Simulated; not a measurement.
The calcium ion Ca9+, 11 electrons, occupied as [He] 2s2 2p5 3s2 (not the ground configuration). Method: scalar-relativistic Kohn-Sham, PBEsol, spin-polarised, spherical densities, finite nucleus; open shells are filled with parallel spins first; Fermi nuclear charge, rms radius 3.4776 fm; computed with a radial shooting solver on a logarithmic mesh with Libxc functionals.

Unscreened Slater integrals over Kohn-Sham orbitals (hartree). They are taken over the spin-up orbitals.

\begin{tabular}{lr}
integral & value \\ \hline
F0(3s,3s) & 0.94583 \\
F0(3s,2p) & 1.2420 \\
G1(3s,2p) & 0.11860 \\
F0(3s,2s) & 1.2212 \\
G0(3s,2s) & 0.094179 \\
F0(2p,2p) & 2.9041 \\
F2(2p,2p) & 1.3671 \\
F0(2p,2s) & 2.6923 \\
G1(2p,2s) & 1.5659 \\
F0(2s,2s) & 2.5544 \\
\end{tabular}

Derived for the open shells (J is the average intra-shell exchange parameter used in DFT+U). 2p: J = F2/5 = 0.2734 hartree.

Cost: the calculation behind this took 0.06 s of wall time on one thread (processor not recorded).
